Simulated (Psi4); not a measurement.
H11Si5, doublet, at a GFN2-xTB geometry.

The Psi4 input:
```
memory 2 GB

molecule {
0 2
  Si   -1.19166465   -0.23095990    2.02301811
  Si   -0.03341758    0.02370505    0.04868929
  Si    0.10752306    2.22717252   -0.77039877
  Si   -1.09043303   -1.30241502   -1.56482171
  Si    2.13746219   -0.77990483    0.39623217
  H    -0.68120631    0.33305210    3.27804815
  H    -2.63667065    0.01651455    2.09003842
  H     0.75681312    3.09697006    0.21425254
  H     0.84425224    2.39088959   -2.02667657
  H    -1.23314727    2.77484851   -0.99471470
  H    -0.41994199   -1.23485213   -2.86501026
  H    -1.13154314   -2.71698256   -1.19395667
  H    -2.47539023   -0.88800956   -1.79304612
  H     2.84027140   -0.02754564    1.43639541
  H     2.16053616   -2.18408267    0.80609118
  H     2.96344697   -0.68717164   -0.80948875
}

set basis 6-31g
set reference uks

energy('r2scan')
print_variables()
```

Problem. What does this run give for the nuclear repulsion energy, dipole moment, number of basis functions, <S^2>?

Solution. 
```yaml
nuclear_repulsion_energy: 483.9773 Eh
dipole_moment: 0.28 D
number_of_basis_functions: 87
"<S^2>": 0.755
```

These values belong to the state on which the SCF converged, which isn't shown to be the lowest.

Problem. Roughly what does it cost on one core?

Solution. about 50 core-seconds (a rough figure).
